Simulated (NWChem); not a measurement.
```
               SMILES          formula  geometry optimised at
-  ------------------  ---------------  ---------------------
A        [SH][Ge][Cl]  GeHSCl, singlet          PBE0/def2-SVP
B     [F][Al]([F])[I]            AlIF2          PBE0/def2-SVP
C              [TeH2]             H2Te          PBE0/def2-SVP
D  [SH][Ga]([SH])[SH]           GaH3S3    PBE-D3(BJ)/def2-SVP
```

Question: Rank by lowest singlet excitation energy, lowest first, as NWChem gives it at LDA (Slater exchange, VWN5)/def2-SVP, full TDDFT; def2 core potentials past Kr. Flexible species stand in one conformer each, which need not be the lowest.

Answer: A (3.41 eV), C (4.21 eV), D (4.46 eV), B (4.87 eV)
